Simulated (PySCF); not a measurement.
# NMR parameters of RuCp(CO)2F

RuCp(CO)2F, C7H5FO2Ru.

Geometry:
```tsv
atom	x (Å)	y (Å)	z (Å)
Ru1	-0.088	-0.097	-0.758
C2	-1.221	0.108	1.182
C3	-0.158	1.076	1.107
C4	1.075	0.372	1.054
C5	0.787	-1.038	1.099
C6	-0.622	-1.178	1.176
H7	-2.287	0.321	1.246
H8	-0.275	2.158	1.125
H9	2.067	0.823	1.027
H10	1.514	-1.848	1.088
H11	-1.163	-2.122	1.137
C12	1.371	-0.142	-1.917
O13	2.306	-0.143	-2.578
C14	-0.925	1.198	-1.802
O15	-1.433	2.044	-2.383
F16	-0.981	-1.568	-1.737
```

GIAO calculations in PySCF on the PBE0-D3(BJ)/def2-SVP structure: isolated species, scalar relativity only through the core potential, equivalent atoms averaged; basis pcSseg-1 (def2-TZVP on Ru).

**Question.** Give the isotropic shieldings (ppm) with B3LYP, PBE0.

**Answer.** 
| atoms | environment | B3LYP | PBE0 |
| --- | --- | --- | --- |
| F16 | fluorine bonded to Ru | 865.1 | 882.9 |
| O13/O15 | oxygen bonded to C | -88.6 | -87.4 |
| C12/C14 | carbon bonded to O, Ru | -45.7 | -40.8 |
| C2/C3/C4/C5/C6 | carbon bonded to 2 C, Ru, H | 85.8 | 92.0 |
| H7/H8/H9/H10/H11 | hydrogen on a carbon bonded to 2 C, Ru | 26.42 | 26.23 |
| HOMO–LUMO gap (eV) | – | 4.83 | 5.30 |

**Question.** And the chemical shifts, against references computed in the same way?

**Answer.** 
```csv
atoms,"nucleus, reference",B3LYP,PBE0
F16,"19F, CFCl3",-693.2,-705.7
O13/O15,"17O, H2O",422.7,422.0
C12/C14,"13C, TMS",224.9,225.3
C2/C3/C4/C5/C6,"13C, TMS",93.4,92.4
H7/H8/H9/H10/H11,"1H, TMS",4.96,5.03
```

**Question.** Which part of the shielding of F16 depends on the functional?

**Answer.** Diamagnetic: B3LYP 472, PBE0 470 ppm; paramagnetic: B3LYP 394, PBE0 413 ppm. The diamagnetic part, set mainly by inner electrons, hardly moves; the paramagnetic part goes with low-lying magnetically allowed excitations and carries the spread.

Ru is described by an effective core potential, so it has no shielding of its own here; spin–orbit effects on the atoms bonded to it, which can be large, are absent, and the values of these neighbours are rough. The averaged C atoms aren't alike in the static structure (σ from 53 to 95 ppm); the average presumes fast exchange among these sites. Unscaled 19F shifts against computed CFCl3 carry errors that often reach 10 to 50 ppm. Unscaled 17O shifts of doubly bonded oxygen tend to come out too high, by tens of ppm or more. Experimental scales use liquid or dissolved standards, which lie at an offset from isolated H2O (liquid H2O: subtract about 36 ppm).

Wall time of the runs with 16 atoms in the input: B3LYP/pcSseg-1 Ru:def2-TZVP NMR shielding, 2.8 min; PBE0/pcSseg-1 Ru:def2-TZVP NMR shielding, 3.6 min. They ran on one thread of Intel Xeon at 2.5 GHz. The times give a sense of scale, and aren't a controlled comparison. The hosts were shared with other jobs.
